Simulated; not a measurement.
cis-WO2(fmdMe)2 (C₆H₁₄N₄O₂W). Total charge 0; singlet. Geometry PBE-D4/def2-SVP, basis def2-TZVP.

```
run  HOMO (eV)  LUMO (eV)
  A      -7.51      -0.37
  B      -8.97       0.91
  C      -5.45      -2.13
  D      -6.40      -1.37
  E      -5.24      -2.23
  F      -8.59       0.72
```

In the def2 sets W takes a core potential; there is no spin–orbit coupling. LC-ωPBE has ω = 0.4 bohr⁻¹. Single mean-field runs in def2-TZVP are fitted with def2-universal-jkfit.

Q: The runs used BHLYP, LC-ωPBE, PBE, PBE0, r2SCAN, ωB97M-V. Estimate which is which.

A: A BHLYP (50 % exact exchange); B LC-ωPBE (range-separated); C r2SCAN (0 % exact exchange); D PBE0 (25 % exact exchange); E PBE (0 % exact exchange); F ωB97M-V (range-separated). Exact exchange lowers occupied and raises empty levels; among semilocal functionals meta-GGAs tend to open the gap a little, and such runs are hard to tell apart. The gap grows from 3.01 eV (PBE) to 9.89 eV (LC-ωPBE).

Timing: 6 timed runs behind this (inputs of 27 atoms) took 8.5 to 16 s of wall time each (median 12 s), on one NVIDIA H100 GPU, with 2 threads of AMD EPYC 7R13. The hosts and some GPUs were shared with other jobs. The program was a development build.
